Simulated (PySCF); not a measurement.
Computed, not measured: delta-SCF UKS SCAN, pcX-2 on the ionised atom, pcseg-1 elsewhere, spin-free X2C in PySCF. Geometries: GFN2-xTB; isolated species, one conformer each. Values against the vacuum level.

Question: Rank by computed C 1s binding energy, lowest first.
A. C4 in `[NH2:1][c:2]1[cH:3][cH:4][cH:5][n:6][cH:7]1`
B. C2 in `[F:1][c:2]1[cH:3][n:4][nH:5][cH:6]1`
C. C4 in `[CH3:1][NH:2][C@@H:3]1[CH:4]=[C:5]1[C:6]#[N:7]`
D. C2 in `[O:1]=[CH:2][O:3][CH2:4][CH2:5][Cl:6]`
E. C2 in `[NH2:1][c:2]1[cH:3][cH:4][cH:5][cH:6][n:7]1`

Answer: A (290.31 eV), C (291.42 eV), E (292.22 eV), B (292.87 eV), D (295.18 eV).

The highest is bonded to O (double bond), O and H, the lowest to 2 C (aromatic in the SMILES) and H; the range is 4.87 eV.

Question: Order these sites by rising N 1s binding energy.
A. N6 in `[NH2:1][c:2]1[cH:3][cH:4][cH:5][n:6][cH:7]1`
B. N7 in `[CH2:1]=[N:2][C:3](=[CH2:4])[CH2:5][C:6]#[N:7]`
C. N5 in `[F:1][c:2]1[cH:3][n:4][nH:5][cH:6]1`
D. N1 in `[NH2:1][c:2]1[cH:3][cH:4][cH:5][cH:6][n:7]1`

Answer: A (404.29 eV), B (404.96 eV), D (405.43 eV), C (407.48 eV).

From the lowest up, the atoms are bonded to: 2 C (aromatic in the SMILES) (404.29); C (triple bond) (404.96); C and 2 H (405.43); N (aromatic in the SMILES), C (aromatic in the SMILES) and H (407.48).

1 of these hole states is spin-contaminated (⟨S²⟩ 0.87, against 0.75; counted from 0.85) and less certain.

Timing: 6 timed runs behind this (inputs of 9 to 13 atoms) needed 34 s to 2.5 min of wall time each (median 79 s), on one thread of Arm Neoverse N1 (where recorded). Some hosts were shared with other jobs.
